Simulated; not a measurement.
`C[SiH](Cl)C#CO` + `BN(C)C` → `B[SiH](C)Cl` + `CN(C)C#CO`  (formal exchange of groups at the Si–C bond)

Computed with an electronic-structure code on PBE0-D4/def2-TZVP structures; ΔE is electronic, products minus reactants. CBS: MP2 limit from def2 TZ/QZ plus the TZ coupled-cluster correction, frozen cores. Functionals use def2-TZVPP. Each species was taken in one conformer, which may not be the lowest.

`C[SiH](Cl)C#CO`:

```xyz
11

C     1.377   -1.403   -0.073
Si   -0.350   -0.875    0.350
Cl   -1.679   -1.970   -0.791
C    -0.588    0.882    0.022
C    -0.748    2.059   -0.204
O    -0.854    3.317   -0.483
H     1.590   -1.201   -1.124
H     1.507   -2.472    0.111
H     2.097   -0.853    0.539
H    -0.686   -1.166    1.763
H    -1.667    3.681   -0.110
```

`BN(C)C`:

Z-matrix (Å, degrees):
```
C
N 1 1.445
H 1 1.096 2 110.9
H 1 1.088 2 109.9 3 -120.3
H 1 1.096 2 110.9 3 119.4
C 2 1.445 1 113.1 3 -59.7
B 2 1.385 1 123.4 3 120.3
H 6 1.096 2 110.9 1 59.7
H 6 1.096 2 110.9 1 -59.6
H 6 1.088 2 109.9 1 -180.0
H 7 1.198 2 118.9 1 -180.0
H 7 1.198 2 118.9 1 0.0
```

`B[SiH](C)Cl`:

Z-matrix (Å, degrees):
```
Si
C 1 1.861
Cl 1 2.089 2 109.2
B 1 2.000 2 118.1 3 106.8
H 1 1.487 2 109.9 3 -116.7
H 2 1.094 1 110.0 3 -179.4
H 2 1.092 1 110.8 3 -59.7
H 2 1.092 1 110.9 3 61.1
H 4 1.195 1 121.3 2 158.2
H 4 1.196 1 120.1 2 -29.1
```

`CN(C)C#CO`:

```xyz
13

C    -0.985    0.388    1.260
N     0.192    0.175    0.442
C     1.049   -0.906    0.888
C     0.023    0.291   -0.886
C    -0.098    0.442   -2.073
O    -0.293    0.508   -3.368
H    -0.680    0.537    2.298
H    -1.683   -0.461    1.220
H    -1.506    1.281    0.917
H     1.956   -0.920    0.285
H     0.560   -1.888    0.809
H     1.324   -0.739    1.932
H     0.142    1.292   -3.723
```

CCSD(T)/CBS gives +297.1 kJ/mol.

**Question.** Another level gave +306.7 kJ/mol. Which?
A. MP2/def2-TZVPP
B. r2SCAN-D4/def2-TZVPP
C. CCSD(T)/def2-TZVPP
D. PBE0-D4/def2-TZVPP

**Answer.** A. MP2/def2-TZVPP 306.7, CCSD(T)/def2-TZVPP 296.8, PBE0-D4 279.5, r2SCAN-D4 292.1 kJ/mol.

Largest T1 diagnostic among the species: 0.012.

In def2-TZVPP, CCSD(T) changes the Hartree–Fock value by +12.4 kJ/mol (the triples alone add +3.3 kJ/mol) and MP2 changes it by +22.4 kJ/mol.

CCSD(T)/CBS has its own doubt, a few kJ/mol and more with outer-core shells, so smaller differences from it don't rank the levels.

Wall times of runs on species here (10 to 13 atoms): PBE0-D4/def2-TZVPP single point (4 runs), 3.4 to 6 s each on 2 to 4 threads; r2SCAN-D4/def2-TZVPP single point (4 runs), 3.1 to 10 s each on 2 to 4 threads; PBE0-D4/def2-TZVP relaxation (4 runs), 31 to 86 s each on 2 to 4 threads; CCSD(T)/def2-TZVPP single point (4 runs), 1.8 to 4.3 min each on 2 to 4 threads; PBE0-D4/def2-TZVP vibrational analysis (2 runs), 2.7 to 5 min each on 2 threads. They ran on various Arm Neoverse and Intel Xeon processors (where recorded). Some hosts were shared, so the times are rough. The program was a development build.
